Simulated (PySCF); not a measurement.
Calculation: TPSSh-D3(BJ)/def2-TZVP // r2SCAN-D4/def2-SVP run with PySCF 2.14.0. Isolated molecules, 0 K electronic values unless said otherwise. One relaxed conformer stands for a flexible species; it need not be the lowest. 

Reference species: [Sc(H2O)6]3+ (charge +3, multiplicity 1).

```json
{
 "HOMO–LUMO gap": "6.97 eV",
 "mean_distance_from_the_central_atom_to_its_bonded_neighbours": "2.130 Å",
 "coordination_number": "6",
 "HOMO": "-22.50 eV"
}
```

Changed species: [Rh(H2O)6]3+ (M = Rh, multiplicity 1; the reference has M = Sc, multiplicity 1).

Problem. What does the change do to the HOMO–LUMO gap, mean distance from the central atom to its bonded neighbours, coordination number and HOMO?

Solution. the HOMO–LUMO gap falls by 2.85 eV, to 4.12 eV; the mean distance from the central atom to its bonded neighbours drops by 0.084 Å, to 2.046 Å; the coordination number is nearly the same; the HOMO rises by 1.15 eV, to -21.35 eV.
